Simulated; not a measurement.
The numbers below are computed, except where a source is named.
Correlation energies from several functionals, in hartree. Species: Tb4+ [Xe] 4f7; Rg [Rn] 5f14 6d10 7s1. Code: a radial shooting solver on a logarithmic mesh with Libxc functionals. Model: non-relativistic Kohn-Sham, exchange-only PBE, spin-polarised, spherical densities, point nucleus. Every spin shell is full or empty, so the densities are truly spherical. Functionals are evaluated on that one density, not self-consistently.

functional     Tb4+       Rg
PW92        -6.2266  -12.083
PZ          -6.2194  -12.100
Wigner      -3.2325  -6.0190
Chachiyo    -6.1448  -11.964
PBEsol      -3.9900  -8.1586
LYP         -3.2434  -6.1957
P86         -4.0012  -8.2077
PW91        -3.8240  -7.8445
AM05        -5.8380  -11.465
TPSS        -3.5452  -7.3385
revTPSS     -3.5782  -7.3891
r2SCAN      -3.5849  -7.3972

Of two timed runs behind this, the shorter took 0.37 s of wall time and the longer 0.54 s, on one thread (processor not recorded).
